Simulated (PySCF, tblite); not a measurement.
Isomers of C7H9PS. Calculated harmonic vibrations of the isolated species, GFN2-xTB (tblite), most abundant isotopes, no scaling. Against measured fundamentals such values can be off by several per cent, at times by over 20. Modes of hydrogen on phosphorus can be 10 to 20 % off. One conformer each.

Electronic energies: PBE0/pcSseg-1 single points on the GFN2-xTB geometries (PySCF, gas phase).

```json
{"SMILES": "CSc1ccpc(C)c1", "electronic energy, lowest = 0 (kcal/mol)": "0.9"}
{"SMILES": "CSc1cpccc1C", "electronic energy, lowest = 0 (kcal/mol)": "0.0"}
{"SMILES": "CSc1ccc(C)pc1", "electronic energy, lowest = 0 (kcal/mol)": "0.7"}
{"SMILES": "Cc1pcsc1C1CC1", "electronic energy, lowest = 0 (kcal/mol)": "17.4"}
{"SMILES": "CC/C=P/c1ccsc1", "electronic energy, lowest = 0 (kcal/mol)": "19.0"}
{"SMILES": "C=C(C)Pc1cccs1", "electronic energy, lowest = 0 (kcal/mol)": "18.3"}
{"SMILES": "C#CCP1(=S)CC=CC1", "electronic energy, lowest = 0 (kcal/mol)": "29.7"}
```

How do GFN2-xTB zero-point energies change the relative energies?

```tsv
SMILES	ZPE (kcal/mol)	of it from modes above 1550 cm⁻¹	electronic (kcal/mol)	with ZPE, lowest = 0 (kcal/mol)	lowest mode (cm⁻¹)	rings
CSc1cpccc1C	86.1	39.0	0.0	0.0	41	1
CSc1ccc(C)pc1	85.9	39.1	0.7	0.5	33	1
CSc1ccpc(C)c1	85.9	39.0	0.9	0.7	29	1
Cc1pcsc1C1CC1	87.0	39.4	17.4	18.4	33	2
C=C(C)Pc1cccs1	84.0	40.8	18.3	16.1	18	1
CC/C=P/c1ccsc1	86.0	39.1	19.0	19.0	46	1
C#CCP1(=S)CC=CC1	84.1	44.5	29.7	27.8	14i	1
```

The zero-point energies span 3.0 kcal/mol, from `C=C(C)Pc1cccs1` to `Cc1pcsc1C1CC1`. Slightly imaginary modes are left out of the zero-point energy: `C#CCP1(=S)CC=CC1` 13.7i cm⁻¹. The lowest isomer stays, but the order above it changes.

And how do the electronic energies of GFN2-xTB itself compare?

`CSc1cpccc1C` 0.0; `CSc1ccc(C)pc1` 1.0; `CSc1ccpc(C)c1` 1.4; `Cc1pcsc1C1CC1` 8.8; `C=C(C)Pc1cccs1` 16.7; `CC/C=P/c1ccsc1` 16.0; `C#CCP1(=S)CC=CC1` 18.1 kcal/mol, lowest = 0. Against the energies above, taken from the same isomer `CSc1cpccc1C`, the largest difference is 11.6 kcal/mol.

What do entropy and thermal enthalpy add at 298.15 K and 1 bar (rigid rotor, harmonic oscillator, one conformer each)?

| SMILES | point group | symmetry number | S (cal/(mol K)) | H − H(0) (kcal/mol) | ZPE + H − H(0) − TS (kcal/mol) |
| --- | --- | --- | --- | --- | --- |
| CSc1cpccc1C | Cs | 1 | 98.5 | 6.86 | 63.5 |
| Cc1pcsc1C1CC1 | Cs | 1 | 96.9 | 6.55 | 64.7 |
| CC/C=P/c1ccsc1 | C1 | 1 | 100.4 | 6.88 | 62.9 |

Not tabulated: `CSc1ccc(C)pc1` (point group not settled); `CSc1ccpc(C)c1` (point group not settled); `C=C(C)Pc1cccs1` (lowest mode only 18 cm⁻¹); `C#CCP1(=S)CC=CC1` (lowest mode only 14i cm⁻¹).

Wall times with 18 atoms in the input, where recorded: PBE0/pcSseg-1 NMR shielding in PySCF (7 runs), 31 s to 2.1 min each. They ran on one thread of Arm Neoverse N1 or Arm Neoverse V2 (where recorded). The times give a sense of scale. Some hosts were shared with other jobs.
